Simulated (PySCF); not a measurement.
C2H10BN, triplet, at the geometry of the source list (a higher spin typed on purpose: for a closed-shell molecule this is an excited state); PySCF with CASSCF(4,5)/STO-3G.

Input for PySCF:
```python
from pyscf import gto, scf, mcscf
import numpy

mol = gto.Mole()
mol.atom = '''
    B     1.26020000    0.28390000    0.81230000
    H     1.85310000   -0.72140000    1.06560000
    H     1.76700000    0.91240000   -0.06500000
    H     1.04010000    0.93760000    1.78550000
    C    -0.11100000   -1.14090000   -0.83980000
    N    -0.21510000   -0.19050000    0.25820000
    C    -1.04030000    0.95310000   -0.10690000
    H    -1.09610000   -1.46880000   -1.18590000
    H     0.41770000   -0.66490000   -1.66360000
    H     0.46640000   -2.00490000   -0.51880000
    H    -0.62900000   -0.65580000    1.06190000
    H    -2.04250000    0.64620000   -0.42110000
    H    -0.55490000    1.48450000   -0.92360000
    H    -1.11570000    1.62940000    0.74110000
'''
mol.basis = 'sto-3g'
mol.spin = 2
mol.verbose = 4
mol.build()

mf = scf.ROHF(mol)
mf.kernel()
mc = mcscf.CASSCF(mf, 5, 4)
mc.fix_spin_(ss=2.0)
mc.kernel()
occ = numpy.linalg.eigvalsh(mc.fcisolver.make_rdm1(mc.ci, mc.ncas, mc.nelecas))[::-1]
ss = mc.fcisolver.spin_square(mc.ci, mc.ncas, mc.nelecas)[0]
print('natural occupations', occ.round(4), ' <S^2>', round(ss, 4))
```

The log (banner, timings and long lists left out):

```
PySCF version 2.14.0

[INPUT] verbose = 4
[INPUT] num. atoms = 14
[INPUT] num. electrons = 34
[INPUT] charge = 0
[INPUT] spin (= nelec alpha-beta = 2S) = 2
[INPUT] symmetry False subgroup None
[INPUT] Mole.unit = angstrom
[INPUT] Symbol           X                Y                Z      unit          X                Y                Z       unit  Magmom
[...]
nuclear repulsion = 136.731156947478
number of shells = 22
number of NR pGTOs = 90
number of NR cGTOs = 30
basis = sto-3g
ecp = {}

******** <class 'pyscf.scf.rohf.ROHF'> ********
method = ROHF
initial guess = minao
damping factor = 0
level_shift factor = 0
DIIS = <class 'pyscf.scf.diis.CDIIS'>
diis_start_cycle = 1
diis_space = 8
diis_damp = 0
SCF conv_tol = 1e-09
SCF conv_tol_grad = None
SCF max_cycles = 50
direct_scf = True
direct_scf_tol = 1e-13
num. doubly occ = 16  num. singly occ = 2
Set gradient conv threshold to 3.16228e-05
init E= -159.247177789428
[...]
cycle= 1 E= -158.082228510005  delta_E= 1.16  |g|= 0.332  |ddm|= 3.56
[...]
cycle= 2 E= -158.118819390285  delta_E= -0.0366  |g|= 0.36  |ddm|= 1.58
[...]
cycle= 3 E= -158.177597805779  delta_E= -0.0588  |g|= 0.0752  |ddm|= 0.776
[...]
cycle= 4 E= -158.191978835319  delta_E= -0.0144  |g|= 0.0501  |ddm|= 0.58
[...]
cycle= 5 E= -158.198767906477  delta_E= -0.00679  |g|= 0.0466  |ddm|= 0.29
[...]
cycle= 6 E= -158.212304798433  delta_E= -0.0135  |g|= 0.0447  |ddm|= 0.545
[...]
cycle= 7 E= -158.220383784262  delta_E= -0.00808  |g|= 0.0333  |ddm|= 0.321
[...]
cycle= 8 E= -158.228111500359  delta_E= -0.00773  |g|= 0.0162  |ddm|= 0.419
[...]
cycle= 9 E= -158.228666946825  delta_E= -0.000555  |g|= 0.0121  |ddm|= 0.0633
[...]
cycle= 10 E= -158.229422975583  delta_E= -0.000756  |g|= 0.00867  |ddm|= 0.0859
[...]
cycle= 11 E= -158.229717842496  delta_E= -0.000295  |g|= 0.00801  |ddm|= 0.0353
[...]
cycle= 12 E= -158.230281586101  delta_E= -0.000564  |g|= 0.00639  |ddm|= 0.0812
[...]
cycle= 13 E= -158.230629860974  delta_E= -0.000348  |g|= 0.00396  |ddm|= 0.11
[...]
cycle= 14 E= -158.230614972726  delta_E= 1.49e-05  |g|= 0.00515  |ddm|= 0.0551
[...]
cycle= 15 E= -158.230650346062  delta_E= -3.54e-05  |g|= 0.00068  |ddm|= 0.033
[...]
cycle= 16 E= -158.230652800298  delta_E= -2.45e-06  |g|= 0.00038  |ddm|= 0.0088
[...]
cycle= 17 E= -158.230652643286  delta_E= 1.57e-07  |g|= 0.000195  |ddm|= 0.00314
[...]
cycle= 18 E= -158.230652951108  delta_E= -3.08e-07  |g|= 2.87e-05  |ddm|= 0.00308
[...]
[...]
converged SCF energy = -158.230652953529
CASCI E = -158.230680089075  S^2 = 2.0000000
[...]
Set conv_tol_grad to 0.000316228
macro iter   1 ( 21 JK    4 micro), CASSCF E = -158.231375904733  dE = -6.95815657e-04  S^2 = 2.0000000
               |grad[o]|=0.000367  |grad[c]|=0.00722  |ddm|=0.00766  |maxRot[o]|=0.306
macro iter   2 ( 21 JK    4 micro), CASSCF E = -158.236177471677  dE = -4.80156694e-03  S^2 = 2.0000000
               |grad[o]|=0.00299  |grad[c]|=0.0159  |ddm|=0.0127  |maxRot[o]|=0.295
macro iter   3 ( 21 JK    4 micro), CASSCF E = -158.244624939941  dE = -8.44746826e-03  S^2 = 2.0000000
               |grad[o]|=0.0101  |grad[c]|=0.00888  |ddm|=0.0284  |maxRot[o]|=0.262
macro iter   4 ( 21 JK    4 micro), CASSCF E = -158.246968145993  dE = -2.34320605e-03  S^2 = 2.0000000
               |grad[o]|=0.00964  |grad[c]|=0.00751  |ddm|=0.00766  |maxRot[o]|=0.272
macro iter   5 ( 21 JK    4 micro), CASSCF E = -158.249136064072  dE = -2.16791808e-03  S^2 = 2.0000000
               |grad[o]|=0.0071  |grad[c]|=0.0071  |ddm|=0.0577  |maxRot[o]|= 0.31
macro iter   6 ( 21 JK    4 micro), CASSCF E = -158.252105828287  dE = -2.96976421e-03  S^2 = 2.0000000
               |grad[o]|=0.0105  |grad[c]|=0.00683  |ddm|=0.0983  |maxRot[o]|= 0.31
macro iter   7 ( 17 JK    4 micro), CASSCF E = -158.254915399649  dE = -2.80957136e-03  S^2 = 2.0000000
               |grad[o]|=0.0157  |grad[c]|=0.00623  |ddm|=0.205  |maxRot[o]|=0.201
macro iter   8 ( 11 JK    4 micro), CASSCF E = -158.255416762189  dE = -5.01362540e-04  S^2 = 2.0000000
               |grad[o]|=0.00827  |grad[c]|=0.00319  |ddm|=0.131  |maxRot[o]|=0.0572
macro iter   9 ( 11 JK    4 micro), CASSCF E = -158.255473707805  dE = -5.69456161e-05  S^2 = 2.0000000
               |grad[o]|=0.00186  |grad[c]|=0.000618  |ddm|=0.0138  |maxRot[o]|=0.0169
macro iter  10 ( 10 JK    3 micro), CASSCF E = -158.255475686746  dE = -1.97894121e-06  S^2 = 2.0000000
               |grad[o]|=0.00038  |grad[c]|=7.92e-05  |ddm|=0.00161  |maxRot[o]|=0.00394
macro iter  11 (  3 JK    1 micro), CASSCF E = -158.255475697903  dE = -1.11564304e-08  S^2 = 2.0000000
               |grad[o]|=5.85e-05  |grad[c]|=2.17e-05  |ddm|=0.000234  |maxRot[o]|=0.00013
1-step CASSCF converged in  11 macro (178 JK  40 micro) steps
CASSCF canonicalization
Density matrix diagonal elements [1.76529408 1.19521472 0.99789558 0.02824483 0.01335079]
CASSCF energy = -158.255475697903
CASCI E = -158.255475697903  E(CI) = -3.75023305546000  S^2 = 2.0000000
natural occupations [1.9659 1.0024 0.9983 0.0245 0.009 ]  <S^2> 2.0
```
